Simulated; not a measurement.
Task: The mean radii <r> (bohr) of the occupied orbitals of an atom or ion are listed with their occupations. Method: scalar-relativistic Kohn-Sham, PBE, spin-polarised, spherical densities, finite nucleus; Fermi nuclear charge, rms radius of each element as measured or else 0.836 A^(1/3) + 0.57 fm; computed with a radial shooting solver on a logarithmic mesh with Libxc functionals.

orbital  occ.      <r>
1s up       1  0.01344
1s down     1  0.01344
2s up       1  0.05640
2s down     1  0.05640
2p up       3  0.05269
2p down     3  0.05269
3s up       1   0.1455
3s down     1   0.1455
3p up       3   0.1500
3p down     3   0.1500
3d up       5   0.1365
3d down     5   0.1365
4s up       1   0.3147
4s down     1   0.3147
4p up       3   0.3393
4p down     3   0.3393
4d up       5   0.3519
4d down     5   0.3518
4f up       7   0.3470
4f down     7   0.3470
5s up       1   0.6514
5s down     1   0.6510
5p up       3   0.7314
5p down     3   0.7307
5d up       5   0.8477
5d down     5   0.8461
6s up       1    1.349
6s down     1    1.349
6p up       3    1.567
6p down     2    1.572
5f up       1    1.146

Name the element and its charge. Open shells, if any, are filled with parallel spins first.

Result: Z = 93, neptunium, charge +7: Np7+ in [Hg] 5f1 6p5. The 1s radius gives Z: for a bare nucleus <r> = (2 gamma + 1)/(2Z) with gamma = sqrt(1 - (Z/c)^2), 0.01327 bohr for Z = 93, and screening makes it slightly larger (0.01344 here). The occupations add up to 86, and the charge is Z minus that.

Cost: the run behind this took 0.26 s of wall time on one thread (processor not recorded).
